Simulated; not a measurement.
One composition, many first guesses: GaH4. Multiplicity 2 throughout.

Level of theory: Hartree-Fock/def2-TZVP, unrestricted.

```csv
,start,first stationary point,final structure,point group,ΔE (kcal/mol)
A,trigonal monopyramidal,shallow minimum of a very loose contact,"separated GaH3 + H (closest contact Ga···H 4.0 Å), [GaH3].[H]",C3v,0.0
B,tetrahedral,shallow minimum of a very loose contact,"separated GaH3 + H (closest contact Ga···H 4.0 Å), [GaH3].[H]",C3v,0.0
C,seesaw,shallow minimum of a very loose contact,"separated GaH3 + H (closest contact Ga···H 4.0 Å), [GaH3].[H]",C3v,0.0
D,square planar,saddle of order 3 (D4h; square planar),"separated GaH3 + H (closest contact H···H 5.1 Å), [GaH3].[H]; against B: another conformation or arrangement",C2v,0.0
E,square pyramidal with the centre at the apex,saddle of order 3 (D4h; square planar),"separated GaH3 + H (closest contact H···H 5.1 Å), [GaH3].[H]; against B: another conformation or arrangement",Cs,0.0
```

A symmetric start tends to keep its symmetry and may stop on a saddle point; such points were followed down their imaginary modes. ΔE is the electronic energy of the final structure above the lowest one found. Bonds are judged by distance (1.2 times the sum of covalent radii, 1.32 for bridging hydrogen, 1.5 where pieces are held stiffly; atoms across a flat four-ring of two O, N, S or halogen bridges, and doubly bridged s-block atoms, are not joined). These are local relaxations, not a global search.
Which piece holds the spin is not read from the run. Distances between the pieces and their soft modes are only loosely converged.
